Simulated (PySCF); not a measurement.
Several species in one continuum solvent.

Level: PBE0/pcSseg-1 in PySCF, non-relativistic, each on one gas-phase PBE0-D3(BJ)/def2-SVP geometry that isn't relaxed in the solvent. The solvent is an IEF-PCM continuum (van der Waals radii × 1.2). The model holds no explicit solvent molecules, cavitation or dispersion.

Problem. Order them by E(solvent) − E(gas) in chloroform (ε = 4.711), most negative first (kJ/mol).
A. `[CH3:1][CH2:2][CH2:3][N:4]([CH3:5])[AlH2:6]` with C1–C2–C3–N4 -67°, C2–C3–N4–C5 169°
B. `[NH3+:1][AlH2-:2][CH:3]1[CH2:4][CH2:5][CH2:6]1` with N1–Al2–C3–C4 -132°, Al2–C3–C4–C5 -96°, C3–C4–C5–C6 -21°, C4–C5–C6–C3 21°, Al2–C3–C6–C5 96°
C. `[cH:1]1[cH:2][o:3][c:4](-[c:5]2[cH:6][cH:7][cH:8][s:9]2)[cH:10]1` with O3–C4–C5–C6 0°
D. `[CH3:1][O:2][CH2:3][CH2:4][O:5][CH2:6][CH2:7][O:8][CH3:9]` with C1–O2–C3–C4 180°, O2–C3–C4–O5 -179°, C3–C4–O5–C6 -167°, C4–O5–C6–C7 -76°, O5–C6–C7–O8 -175°
E. `[CH2:1]=[CH:2][CH2:3][N@@H+:4]([CH3:5])[AlH3-:6]` with C1–C2–C3–N4 112°, C2–C3–N4–C5 67°

Solution. B (-40.3), E (-31.5), D (-17.1), C (-14.0), A (-8.5).

```tsv
SMILES	charge	ΔE (kJ/mol)	polarisation term (kJ/mol)	HOMO shift (eV)	dipole gas (D)	dipole solvent (D)	atoms
[NH3+][AlH2-][CH]1CCC1	0	-40.3	-45.0	-0.11	5.58	6.45	18
C=CC[N@@H+](C)[AlH3-]	0	-31.5	-34.7	-0.41	5.64	6.42	18
COCCOCCOC	0	-17.1	-18.3	-0.01	1.07	1.30	23
c1coc(-c2cccs2)c1	0	-14.0	-15.2	-0.03	0.20	0.22	16
CCC[N](C)[AlH2]	0	-8.5	-9.1	+0.14	1.26	1.43	18
```

The polarisation term is half the interaction of the solute with the induced surface charges.

Run times: 10 timed runs behind this (PBE0/pcSseg-1 NMR shielding; inputs of 16 to 23 atoms) needed 15 to 63 s of wall time each (median 31 s), on one thread (processor not recorded).
